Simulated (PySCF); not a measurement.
# Telling isomers of C7H9N apart by NMR

Computed data (PySCF 2.14.0 with density-fitted response routines): geometry: GFN2-xTB, GIAO PBE0/pcSseg-1 shieldings, B3LYP/pcJ-1 coupling constants (spin–dipole term left out of most H,H and C,H couplings). Non-relativistic Hamiltonian, no solvent, one averaged value for each set of equivalent atoms, one computed conformer.

Shifts are taken against calculated references (same method and geometry level): TMS for ¹H and ¹³C. Multiplet labels drop J under 1 Hz and among equivalent protons, and merge close values. Unscaled 3J(H,H) run several per cent high. Where no couplings were computed, multiplicities follow the n + 1 count of equivalent neighbours, and m marks all less simple cases (inequivalent or close neighbours, rings, F or P nearby). Shifts are as computed. Against solution values, carbons near 30 ppm lie about +3 ppm off and those near 130 ppm about +5 ppm. Of 1211 compounds with measured shifts, 218 miss one by over three times the rms of a fit or turn the order of signals round; such compounds aren't used in these exercises. OH and NH positions are gas-phase values without hydrogen bonding to other molecules.

(1) Tabulate the signals of `C=NCC1=CCC=C1`, `Cc1cccc(C)n1`, `CNc1ccccc1` and their relative energies.

(2) What is the quickest way to tell Cc1cccc(C)n1 from CNc1ccccc1?

(3) What is the quickest way to tell C=NCC1=CCC=C1 from Cc1cccc(C)n1?

(4) What is the quickest way to tell C=NCC1=CCC=C1 from CNc1ccccc1?

## Answers

(1) 
```json
{"SMILES": "C=NCC1=CCC=C1", "carbon types": "1×C 3×CH 3×CH2", "δC": "154.2, 154.2, 142.7, 141.9, 134.7, 68.2, 45.0", "δH": "7.74 (d, 1H), 7.25 (d, 1H), 7.19 (d, 1H), 6.70 (m, 1H), 6.32 (t, 1H), 4.65 (s, 2H), 3.05 (m, 2H)", "E rel. (kcal/mol)": "48.5"}
{"SMILES": "Cc1cccc(C)n1", "carbon types": "2×C 3×CH 2×CH3", "δC": "163.2, 141.8, 124.3, 27.6", "δH": "7.79 (t, 1H), 7.16 (d, 2H), 2.71 (s, 6H)", "E rel. (kcal/mol)": "0.0"}
{"SMILES": "CNc1ccccc1", "carbon types": "1×C 5×CH 1×CH3", "δC": "153.7, 135.0, 121.5, 115.1, 31.9", "δH": "7.45 (dd, 2H), 6.89 (t, 1H), 6.64 (d, 2H), 3.10 (br s, 1H), 2.94 (s, 3H)", "E rel. (kcal/mol)": "6.9"}
```

Energies are electronic energies at PBE0/pcSseg-1 on these geometries, without zero-point or thermal terms, each for the one conformer computed, which needn't be the lowest.

(2) Count the carbon signals: 4 against 5. The first has a substituted aromatic carbon next to a ring nitrogen (C) at 163.2 ppm, the second an aromatic carbon bearing nitrogen (C) at 153.7 ppm.

(3) Count the carbon signals: 7 against 4. The first has a C=N carbon (CH2) at 154.2 ppm, the second a methyl carbon on an aromatic ring (CH3) at 27.6 ppm. Their most deshielded carbons lie at 154.2 and 163.2 ppm.

(4) Count the carbon signals: 7 against 5. The first has a C=N carbon (CH2) at 154.2 ppm, the second a methyl carbon bonded to N (CH3) at 31.9 ppm. Their most deshielded carbons lie at 154.2 and 153.7 ppm.

Wall-clock times with 17 atoms in the input: PBE0/pcSseg-1 NMR shielding (3 runs), 25 to 45 s each; B3LYP/pcJ-1 indirect spin-spin coupling, 1.9 min. They ran on one thread (processor not recorded). Each time covers all that its run computed.
